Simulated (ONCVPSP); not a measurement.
**Logarithmic derivatives: lutetium (Lu), ONCV**

* Element: lutetium
* Generator: ONCVPSP 4.0.1
* Type: optimised norm-conserving Vanderbilt (ONCV)
* Functional: PBE
* Relativity: fully relativistic
* Frozen core: [Kr] 4d10 4f14
* Valence charge: 11
* Reference configuration: 5s2 5p6 5d1 6s2
* Partial waves: 5s+6s: rc 1.95 bohr, ncon 3, nbas 7, qcut 7.8 1/bohr, 2 projectors; 5p: rc 1.65 bohr, ncon 4, nbas 8, qcut 6.9 1/bohr, 2 projectors, debl 1.2 Ha; 5d: rc 2.55 bohr, ncon 3, nbas 8, qcut 7.2 1/bohr, 3 projectors, debl 0.7 Ha
* Local potential: polynomial inside 1.55 bohr (lpopt 5, dvloc0 -1 Ha)
* Core correction: Teter function fitted to the true core (icmod 2), fcfact 0.55

Open shells are filled in proportion to 2j + 1.

The phase is arctan(r·R′/R) of the radial function R(r), unwrapped; energies in Ha, scanned from -4 to 5 Ha. A pole is an energy at which the radial function vanishes at the test radius. The pseudo phase is shifted by a multiple of π to meet the all-electron one at the reference energy, and phase errors are pseudo minus all-electron; the curves can meet again beyond the range given. Levels narrower than the energy grid can be missing from the lists of poles.

**Question.** For each channel, where are the poles, and over which energies does the pseudopotential scatter like the atom?

**Answer.**

```json
{"channel": "s", "radius (bohr)": "1.98", "reference energy (Ha)": "-0.17", "poles, all-electron": "-1.98, 4.61", "poles, pseudo": "-1.98, 4.43", "unbroken range about the reference energy with phases within 0.05 rad": "the whole range", "phase error 1 Ha above the reference energy (rad)": "-0.002"}
{"channel": "p3/2", "radius (bohr)": "1.67", "reference energy (Ha)": "-1.09", "poles, all-electron": "0.35", "poles, pseudo": "0.35", "unbroken range about the reference energy with phases within 0.05 rad": "below 4.0", "phase error 1 Ha above the reference energy (rad)": "+0.000"}
{"channel": "p1/2", "radius (bohr)": "1.67", "reference energy (Ha)": "-1.34", "poles, all-electron": "-0.21", "poles, pseudo": "-0.21", "unbroken range about the reference energy with phases within 0.05 rad": "the whole range", "phase error 1 Ha above the reference energy (rad)": "-0.000"}
{"channel": "d5/2", "radius (bohr)": "2.59", "reference energy (Ha)": "-0.06", "poles, all-electron": "0.47, 3.94", "poles, pseudo": "0.47, 3.94", "unbroken range about the reference energy with phases within 0.05 rad": "the whole range", "phase error 1 Ha above the reference energy (rad)": "+0.000"}
{"channel": "d3/2", "radius (bohr)": "2.59", "reference energy (Ha)": "-0.07", "poles, all-electron": "0.42, 3.86", "poles, pseudo": "0.42, 3.86", "unbroken range about the reference energy with phases within 0.05 rad": "the whole range", "phase error 1 Ha above the reference energy (rad)": "+0.000"}
```

Phases in the s channel:

```
E (Ha)  all-electron  pseudo
 -3.98         1.271   1.271
 -3.74         1.243   1.243
 -3.50         1.203   1.203
 -3.26         1.141   1.141
 -3.02         1.029   1.029
 -2.78         0.749   0.749
 -2.54        -0.259  -0.259
 -2.30        -1.244  -1.244
 -2.06        -1.520  -1.520
 -1.82        -1.640  -1.640
 -1.58        -1.714  -1.714
 -1.34        -1.771  -1.771
 -1.10        -1.824  -1.824
 -0.86        -1.879  -1.879
 -0.62        -1.943  -1.943
 -0.38        -2.022  -2.022
 -0.14        -2.130  -2.130
  0.10        -2.288  -2.288
  0.34        -2.533  -2.533
  0.58        -2.909  -2.909
  0.82        -3.380  -3.381
  1.06        -3.786  -3.788
  1.30        -4.056  -4.058
  1.54        -4.228  -4.230
  1.78        -4.341  -4.343
  2.02        -4.420  -4.422
  2.26        -4.478  -4.480
  2.50        -4.523  -4.525
  2.74        -4.558  -4.561
  2.98        -4.588  -4.591
  3.22        -4.613  -4.617
  3.46        -4.634  -4.639
  3.70        -4.653  -4.659
  3.94        -4.670  -4.677
  4.18        -4.686  -4.695
  4.42        -4.701  -4.712
  4.66        -4.715  -4.729
  4.90        -4.729  -4.747
```

The ONCVPSP run behind this took 6 s of wall time on one thread (processor not recorded).
